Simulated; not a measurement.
Reaction (hydrogen abstraction from the Si–H bond): `C#C[SiH](F)F` + `F[C](F)F`• → `C#C[Si](F)F`• + `FC(F)F`

Program: an electronic-structure code. Geometries: PBE0-D4/def2-TZVP. ΔE: electronic, gas phase. CCSD(T)/CBS is the MP2 limit (def2-TZVPP, def2-QZVPP) plus CCSD(T) − MP2 in def2-TZVPP, frozen cores. This one scheme is used for every species. DFT in def2-TZVPP. No spin–orbit coupling; open shells (•) take unrestricted orbitals.

| level | ΔE (kJ/mol) |
| --- | --- |
| PBE-QIDH | -43.7 |
| CCSD(T)/def2-TZVPP | -42.5 |

Q: What does CCSD(T)/CBS give? (Best estimate.)

A: the program gave: -43.4 kJ/mol. The listed levels differ from it by -0.3, 0.9 kJ/mol.

Largest T1 diagnostic among the species: 0.017.

At CCSD(T), def2-SVP lies +5.9 kJ/mol from the extrapolated value and def2-TZVPP +0.9 kJ/mol. In def2-TZVPP, CCSD(T) changes the Hartree–Fock value by −17.9 kJ/mol (the triples alone add −1.9 kJ/mol) and MP2 changes it by −20.9 kJ/mol. Leaving LDA and LC-ωPBE aside and taking each functional with its dispersion term where it has one, the values, not all of them listed here, spread over 14.4 kJ/mol, from PBE-D4 to BHLYP-D4. LDA lies −7.0 kJ/mol from PBE without D4.

CCSD(T)/CBS has its own doubt, a few kJ/mol and more with outer-core shells, so smaller differences from it don't rank the levels.

Wall-clock times of runs on species here (5 atoms): LC-wPBE/def2-TZVPP single point, 0.7 s; CCSD(T)/def2-QZVPP single point, 44 s. They ran on 4 threads of Arm Neoverse V2. The hosts were shared, and the program was a development build.
